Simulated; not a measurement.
In3⁺. Total charge 1; singlet. Geometry relaxed at PBE-D4/def2-SVP.

```xyz
3

In    1.9110    0.7218    0.5018
In   -0.6614   -1.8449    0.7639
In   -1.2495    1.1231   -1.2657
```

In the def2 sets In takes a core potential; there is no spin–orbit coupling. The restricted singlet is unstable towards broken spin symmetry at other levels; at PBE-D4/def2-SVP this wasn't settled. At PBE0-D4/def2-TZVP a triplet of charge 1 lies 0.20 eV below the restricted singlet, each at its own geometry. The structure comes from a short search, and lower isomers may exist.

Task: Estimate the harmonic wavenumbers at RKS PBE-D4/def2-SVP (unscaled). Is this a minimum?

Result: 44, 44, 68 cm⁻¹. Yes, no mode is imaginary beyond noise. Zero-point energy 0.9 kJ/mol. Run time 7 s (2 threads of AMD EPYC 7R43 on a shared host).
